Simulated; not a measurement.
Results of a calculation; reference values are marked as such.
No I, 102 electrons, occupied as [Rn] 5f14 7s2.

Level of theory: scalar-relativistic Kohn-Sham, exchange-only LDA, spin-polarised, spherical densities, finite nucleus; Fermi nuclear charge, rms radius 5.9 fm (estimated from 0.836 A^(1/3) + 0.57 fm) (a radial shooting solver on a logarithmic mesh with Libxc functionals).

Energy parts (hartree):
part                   energy
total             -36513.1718
kinetic            45114.3430
electron-nucleus  -94487.4421
Hartree            13403.1153
exchange            -543.1881

Orbitals (lengths in bohr, moments of r in powers of bohr; r(max) is where P^2 peaks):
| orbital | occ. | eigenvalue (hartree) | <r^4> | <1/r> | <r^2> | r(max) |
|---|---|---|---|---|---|---|
| 1s | 2 | -5506.064 | 1.108e-07 | 149.7 | 0.0001929 | 0.006640 |
| 2s | 2 | -1072.728 | 0.00001435 | 35.36 | 0.002841 | 0.04087 |
| 2p | 6 | -854.3903 | 0.00001474 | 27.62 | 0.002707 | 0.03613 |
| 3s | 2 | -279.2860 | 0.0005049 | 12.88 | 0.01827 | 0.1167 |
| 3p | 6 | -220.0603 | 0.0006595 | 10.74 | 0.02053 | 0.1222 |
| 3d | 10 | -176.6128 | 0.0005180 | 9.831 | 0.01727 | 0.1004 |
| 4s | 2 | -75.04581 | 0.009712 | 5.649 | 0.08254 | 0.2586 |
| 4p | 6 | -55.78543 | 0.01435 | 4.811 | 0.09955 | 0.2817 |
| 4d | 10 | -39.24004 | 0.01755 | 4.335 | 0.1075 | 0.2841 |
| 4f | 14 | -22.70990 | 0.01740 | 3.996 | 0.1006 | 0.2419 |
| 5s | 2 | -17.30018 | 0.1541 | 2.633 | 0.3324 | 0.5233 |
| 5p | 6 | -11.06052 | 0.2664 | 2.221 | 0.4330 | 0.5882 |
| 5d | 10 | -5.33496 | 0.5104 | 1.866 | 0.5825 | 0.6544 |
| 6s | 2 | -2.30157 | 3.862 | 1.104 | 1.629 | 1.096 |
| 6p | 6 | -0.90514 | 12.25 | 0.8248 | 2.795 | 1.352 |
| 5f | 14 | -0.17053 | 5.390 | 1.276 | 1.430 | 0.7856 |
| 7s | 2 | -0.12699 | 471.9 | 0.3274 | 16.79 | 3.114 |
| 7p | 0 | -0.01209 | 9014 | 0.1750 | 64.59 | 5.381 |

The highest occupied level is 7s at -3.455 eV. The electron density at the nucleus is 1.629e+07 e/bohr^3 (large components only). Summed over all electrons, <r^2> = 86.30 bohr^2, which gives a Langevin (diamagnetic) susceptibility term of -68.4 x 10^-6 cm^3/mol.

Time and hardware: the calculation behind this needed 6.3 s of wall time on one thread (processor not recorded).
